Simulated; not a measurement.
Rb II, 36 electrons, occupied as [Ar] 3d10 4s2 4p5 5p1 (not the ground configuration). Method: scalar-relativistic Kohn-Sham, r2SCAN, spin-unpolarised, spherical densities, finite nucleus; meta-GGA in the generalised Kohn-Sham scheme; Fermi nuclear charge, rms radius 4.2036 fm; computed with a radial shooting solver on a logarithmic mesh with Libxc functionals.

Local quantities along the radius. ELF = 1/(1 + alpha^2) is the electron localisation function; alpha = (tau - tau_W)/tau_unif compares the Pauli kinetic energy density with that of the uniform gas; r v_xc is r times the local exchange-correlation potential (hartree bohr, multiplicative part alone). tau is taken from the large components.

| r (bohr) | ELF | alpha | r v_xc |
|---|---|---|---|
| 0.002859 | 1.000 | 0.02121 | -0.1422 |
| 0.003329 | 1.000 | 0.02197 | -0.1577 |
| 0.003844 | 0.999 | 0.02294 | -0.1744 |
| 0.004475 | 0.999 | 0.02427 | -0.1942 |
| 0.00521 | 0.999 | 0.02601 | -0.2165 |
| 0.006017 | 0.999 | 0.02813 | -0.2401 |
| 0.007004 | 0.999 | 0.03104 | -0.2675 |
| 0.008154 | 0.999 | 0.03488 | -0.2978 |
| 0.009417 | 0.998 | 0.03970 | -0.3288 |
| 0.01096 | 0.998 | 0.04657 | -0.3642 |
| 0.01276 | 0.997 | 0.05612 | -0.4018 |
| 0.01474 | 0.995 | 0.06886 | -0.4393 |
| 0.01716 | 0.992 | 0.08838 | -0.4806 |
| 0.01982 | 0.987 | 0.1160 | -0.5211 |
| 0.02307 | 0.975 | 0.1608 | -0.5656 |
| 0.02686 | 0.949 | 0.2326 | -0.6117 |
| 0.03102 | 0.895 | 0.3420 | -0.6518 |
| 0.03611 | 0.783 | 0.5270 | -0.6651 |
| 0.04204 | 0.604 | 0.8092 | -0.6092 |
| 0.04855 | 0.430 | 1.152 | -0.5537 |
| 0.05652 | 0.318 | 1.463 | -0.5923 |
| 0.06579 | 0.305 | 1.511 | -0.6950 |
| 0.07599 | 0.380 | 1.278 | -0.7093 |
| 0.08846 | 0.530 | 0.9423 | -0.8577 |
| 0.1022 | 0.672 | 0.6986 | -0.9617 |
| 0.1189 | 0.763 | 0.5578 | -1.019 |
| 0.1385 | 0.783 | 0.5264 | -1.053 |
| 0.1599 | 0.729 | 0.6094 | -1.077 |
| 0.1861 | 0.564 | 0.8785 | -0.9954 |
| 0.2167 | 0.348 | 1.369 | -0.8740 |
| 0.2503 | 0.256 | 1.704 | -0.9593 |
| 0.2914 | 0.329 | 1.430 | -0.9609 |
| 0.3365 | 0.522 | 0.9573 | -1.232 |
| 0.3917 | 0.699 | 0.6564 | -1.373 |
| 0.456 | 0.773 | 0.5416 | -1.399 |
| 0.5267 | 0.770 | 0.5459 | -1.380 |
| 0.6131 | 0.688 | 0.6740 | -1.318 |
| 0.7138 | 0.489 | 1.022 | -1.081 |
| 0.8243 | 0.268 | 1.652 | -0.9050 |
| 0.9596 | 0.193 | 2.042 | -0.9111 |
| 1.117 | 0.337 | 1.402 | -1.055 |
| 1.29 | 0.626 | 0.7736 | -1.081 |
| 1.502 | 0.798 | 0.5030 | -1.109 |
| 1.735 | 0.826 | 0.4596 | -1.091 |
| 2.019 | 0.755 | 0.5691 | -1.026 |
| 2.351 | 0.505 | 0.9904 | -0.7078 |
| 2.715 | 0.124 | 2.654 | -0.2631 |
| 3.161 | 0.018 | 7.482 | -0.4852 |
| 3.68 | 0.017 | 7.515 | -0.5047 |
| 4.249 | 0.074 | 3.525 | -0.5741 |
| 4.947 | 0.210 | 1.939 | -0.7364 |
| 5.759 | 0.244 | 1.761 | -0.6686 |
| 6.651 | 0.188 | 2.079 | -0.4847 |
| 7.743 | 0.097 | 3.043 | -0.3216 |
| 8.942 | 0.035 | 5.285 | -0.2546 |
| 10.41 | 0.007 | 11.73 | -0.1790 |
| 12.12 | 0.001 | 33.07 | -0.1013 |
| 14 | 0.000 | 112.3 | -0.04670 |

On this mesh the ELF has minima near r = 0.066, 0.25, 0.96, 3.7 bohr, which separate the shells, and maxima near 0.14 (0.78), 0.46 (0.77), 1.7 (0.83), 5.8 (0.24).

Timing: the run behind this needed 0.1 s of wall time on one thread (processor not recorded).
